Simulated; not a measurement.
Species: Ga2+. Configuration: [Ar] 3d10 4s1 (the NIST ground configuration).

Method: Dirac Kohn-Sham, PBE, spin-unpolarised, spherical densities, point nucleus; computed with a radial shooting solver on a logarithmic mesh with Libxc functionals.

Energy parts (hartree):
total: -1943.03314
kinetic: 1981.66398
electron-nucleus: -4666.99866
Hartree: 817.37943
exchange-correlation: -75.07790

Orbitals (lengths in bohr, moments of r in powers of bohr; <r^-3> diverges for s and p1/2):
1s1/2: occ. 2; eigenvalue (hartree) -376.5934; <r> 0.04860; <r^4> 0.00002599
2s1/2: occ. 2; eigenvalue (hartree) -47.11470; <r> 0.2176; <r^4> 0.005431
2p1/2: occ. 2; eigenvalue (hartree) -41.79272; <r> 0.1883; <r^4> 0.003843
2p3/2: occ. 4; eigenvalue (hartree) -40.77629; <r^-3> 860.7; <r> 0.1918; <r^4> 0.004087
3s1/2: occ. 2; eigenvalue (hartree) -6.18902; <r> 0.6518; <r^4> 0.3910
3p1/2: occ. 2; eigenvalue (hartree) -4.46898; <r> 0.6719; <r^4> 0.4974
3p3/2: occ. 4; eigenvalue (hartree) -4.33585; <r^-3> 113.6; <r> 0.6826; <r^4> 0.5301
3d3/2: occ. 4; eigenvalue (hartree) -1.45649; <r^-3> 12.02; <r> 0.7946; <r^4> 1.684
3d5/2: occ. 6; eigenvalue (hartree) -1.43936; <r^-3> 11.69; <r> 0.8004; <r^4> 1.736
4s1/2: occ. 1; eigenvalue (hartree) -0.95794; <r> 2.077; <r^4> 37.93

The highest occupied level is 4s1/2 at -26.067 eV. The density falls to 0.001 e/bohr^3 at r = 3.30 bohr. Summed over all electrons, <r^2> = 17.79 bohr^2, which gives a Langevin (diamagnetic) susceptibility term of -14.1 x 10^-6 cm^3/mol.

Timing: the run behind this took 0.13 s (wall time) on one thread (processor not recorded).
